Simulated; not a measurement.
Harmonic frequencies (cm⁻¹) at PBE0-D4/def2-TZVP from the program: 117, 176, 192, 210, 523, 540, 643, 643, 668, 873, 2043, 3882.

Each molecule was computed in one conformer, which needn't be the lowest.

Problem. Which molecule is it?
A. `[OH][SnH]([F])[F]`
B. `[F][Sn]([F])([F])[SeH]`
C. `[SH][SnH2][Cl]`
D. `[F][Sn]([F])([SH])[SH]`

Solution. A.

Wall-clock times of runs on species here: PBE0-D4/def2-TZVP vibrational analysis (4 runs), 69 s to 2.1 min each. They ran on 2 to 4 threads of Arm Neoverse V2 (where recorded). Some shared hosts; development build.
